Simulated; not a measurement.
The numbers below are computed, except where a source is named.
Species: Rg18+. Configuration: [Hg] 5f(5/2: 5, 7/2: 6) 6p(1/2: 2, 3/2: 0) (not the ground configuration).

Code: a radial shooting solver on a logarithmic mesh with Libxc functionals. Model: Dirac Kohn-Sham, BLYP, spin-unpolarised, spherical densities, finite nucleus; Fermi nuclear charge, rms radius 6.05 fm (estimated from 0.836 A^(1/3) + 0.57 fm).

Energy parts (Ry):
| part | energy |
|---|---|
| total | -92186.4076 |
| kinetic | 130327.1395 |
| electron-nucleus | -251571.2958 |
| Hartree | 30412.0312 |
| exchange-correlation | -1354.2825 |

Orbitals (lengths in bohr, moments of r in powers of bohr; <r^-3> diverges for s and p1/2; r(max) is where P^2 peaks; r(90%) holds 90 % of the orbital's charge):
orbital  occ.  eigenvalue (Ry)  <r^-3>  r(90%)    r(max)
1s1/2       2        -13751.75       -  0.0190  0.005412
2s1/2       2        -2802.866       -  0.0662   0.03526
2p1/2       2        -2732.391       -  0.0559   0.02311
2p3/2       4        -1975.261   71580  0.0735   0.03495
3s1/2       2        -768.4429       -   0.162    0.1014
3p1/2       2        -733.5352       -   0.154   0.09222
3p3/2       4        -550.9010   19370   0.186    0.1152
3d3/2       4        -495.6108    3509   0.165   0.08710
3d5/2       6        -464.0242    2353   0.173   0.09274
4s1/2       2        -237.1195       -   0.334    0.2245
4p1/2       2        -219.9991       -   0.332    0.2187
4p3/2       4        -168.1051    5665   0.391    0.2607
4d3/2       4        -141.3109    1003   0.388    0.2467
4d5/2       6        -132.8338   648.2   0.403    0.2575
4f5/2       6        -97.66918   176.1   0.386    0.2107
4f7/2       8        -95.18071   159.7   0.393    0.2152
5s1/2       2        -80.08889       -   0.647    0.4471
5p1/2       2        -72.43434       -   0.662    0.4511
5p3/2       4        -57.43462    1641   0.775    0.5291
5d3/2       4        -46.15012   265.5   0.827    0.5461
5d5/2       6        -43.95204   169.2   0.860    0.5677
6s1/2       2        -33.52557       -    1.22    0.8608
6p1/2       2        -30.48151       -    1.28    0.8933
5f5/2       5        -30.44520   36.49   0.986    0.6040
5f7/2       6        -29.94226   32.84    1.00    0.6149
6p3/2       0        -26.25841   474.5    1.47     1.036

The highest occupied level is 5f7/2 at -407.39 eV. The density falls to 0.001 e/bohr^3 at r = 1.92 bohr.

Timing: the run behind this took 0.25 s of wall time on one thread (processor not recorded).
